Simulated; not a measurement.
Reaction (substitution at a C–C bond): `BCC(C)O` + `[F][GeH2][SH]` → `BC[S][GeH2][F]` + `CCO`

Program: an electronic-structure code. Geometries: PBE0-D4/def2-TZVP. ΔE: electronic, gas phase. CCSD(T)/CBS adds triple-zeta CCSD(T) − MP2 to the extrapolated MP2 energy (def2 sets, frozen cores). DFT in def2-TZVPP. B3LYP here is the variant with VWN-RPA as its local correlation; programs differ in this. For Ge outer-core shells are correlated without core-valence functions, which leaves a few kJ/mol of doubt a bond. Scalar relativity is left out up to krypton. One conformer a species, not always the lowest.

Task: Is it downhill or uphill in electronic energy at CCSD(T)/CBS, and by how much? (Best estimate.)

Result: the program gave: Uphill: ΔE = +25.1 kJ/mol.

Task: What do these levels give: PBE-D4, B3LYP-D4, ωB97X-V, B2PLYP, PBE, PBE0, B3LYP, MP2/def2-TZVPP, SCS-MP2/def2-TZVPP, CCSD/def2-TZVPP, MP2/def2-QZVPP, SCS-MP2/def2-QZVPP? (Best estimate.)

Result: The calculation gave: PBE-D4 19.2, B3LYP-D4 20.5, ωB97X-V 25.6, B2PLYP 23.2, PBE 19.2, PBE0 22.1, B3LYP 20.8, MP2/def2-TZVPP 26.8, SCS-MP2/def2-TZVPP 25.8, CCSD/def2-TZVPP 29.0, MP2/def2-QZVPP 25.0, SCS-MP2/def2-QZVPP 24.3 kJ/mol.

Largest T1 diagnostic among the species: 0.012.

Wall-clock times of runs on species here (6 to 14 atoms): PBE-D4/def2-TZVPP single point (4 runs), 1.8 to 3 s each; CCSD(T)/def2-TZVPP single point (4 runs), 29 s to 5.1 min each. They ran on 2 to 4 threads of AMD EPYC 7B13 or Arm Neoverse V2 (where recorded). Some hosts were shared, and the program was a development build.
